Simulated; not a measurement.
Consider the ligand exchange at a Ge–N bond: `[Cl][GeH2][NH][SiH](Cl)Cl` + `CN[SiH2]Cl` → `C[N]([SiH2]Cl)[GeH2][Cl]` + `N[SiH](Cl)Cl`.

Calculated with an electronic-structure code (gas phase, PBE0-D4/def2-TZVP geometries, no zero-point term in ΔE). CBS: MP2 limit from def2 TZ/QZ plus the TZ coupled-cluster correction, frozen cores. DFT in def2-TZVPP. For Ge outer-core shells are correlated without core-valence functions, which leaves a few kJ/mol of doubt a bond. Scalar relativity is left out up to krypton. Each species was taken in one conformer, which may not be the lowest.

```csv
level,ΔE (kJ/mol)
r2SCAN,1.5
HF/def2-TZVPP,7.7
MP2/def2-TZVPP,-1.6
SCS-MP2/def2-TZVPP,0.2
```

**Question.** What does CCSD(T)/CBS give? (Estimate.)

**Answer.** The program gave: -0.1 kJ/mol. The listed levels differ from it by 1.6, 7.8, -1.5, 0.3 kJ/mol.

Largest T1 diagnostic among the species: 0.011.

In def2-TZVPP, CCSD(T) changes the Hartree–Fock value by −7.8 kJ/mol (the triples alone add −1.3 kJ/mol) and MP2 changes it by −9.3 kJ/mol.

CCSD(T)/CBS has its own doubt, a few kJ/mol and more with outer-core shells, so smaller differences from it don't rank the levels.

Wall-clock times of runs on species here: PBE0-D4/def2-TZVP vibrational analysis (2 runs), 90 s to 2.5 min each. They ran on 2 threads of AMD EPYC 7R13 (where recorded). Some shared hosts; development build.
